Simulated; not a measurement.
Program: an electronic-structure code. Geometries: PBE0-D4/def2-TZVP. ΔE: electronic, gas phase. CCSD(T)/CBS is the MP2 limit (def2-TZVPP, def2-QZVPP) plus CCSD(T) − MP2 in def2-TZVPP, frozen cores. This one scheme is used for every species. DFT in def2-TZVPP. B3LYP here is the variant with VWN-RPA as its local correlation; programs differ in this. def2 core potentials past Kr. For Sn outer-core shells are correlated without core-valence functions, which leaves a few kJ/mol of doubt a bond. One conformer a species, not always the lowest.

`C[NH][SnH]([F])[O]C` + HCl → `C[NH][SnH]([Cl])[O]C` + H–F  (ligand exchange at the Sn–F bond)

```csv
level,ΔE (kJ/mol)
ωB97X-V,-28.9
ωB97M-V,-32.3
B2PLYP,-29.1
r2SCAN,-29.3
B3LYP,-24.7
HF/def2-TZVPP,-31.3
SCS-MP2/def2-QZVPP,-35.4
CCSD/CBS(def2),-36.4
```

**Question.** What does CCSD(T)/CBS give? (Best estimate.)

**Answer.** The calculation gave: -37.3 kJ/mol. The listed levels differ from it by 8.4, 5.0, 8.2, 8.0, 12.6, 6.0, 1.9, 0.9 kJ/mol.

Largest T1 diagnostic among the species: 0.013.

The D4 term adds −7.4 kJ/mol with B3LYP and −4.2 kJ/mol with PBE0; it sums over pairs of atoms, weighted by their polarisabilities, and B3LYP, whose exchange is more repulsive, gets the larger term. From PBE to PBE0 (25 % exact exchange), in def2-TZVPP and without D4, ΔE moves by −6.6 kJ/mol.

CCSD(T)/CBS has its own doubt, a few kJ/mol and more with outer-core shells, so smaller differences from it don't rank the levels.

Wall times of runs on species here (2 to 14 atoms): B97M-V/def2-TZVPP single point (2 runs), 0.45 to 0.7 s each on 2 threads; PBE0-D4/def2-TZVP relaxation (4 runs), 0.65 to 40 s each on 2 threads, plus one NVIDIA H100 GPU for 2 of the runs. The processor was AMD EPYC 7R13 (where recorded). Some hosts and some GPUs were shared, so the times are rough. The program was a development build.
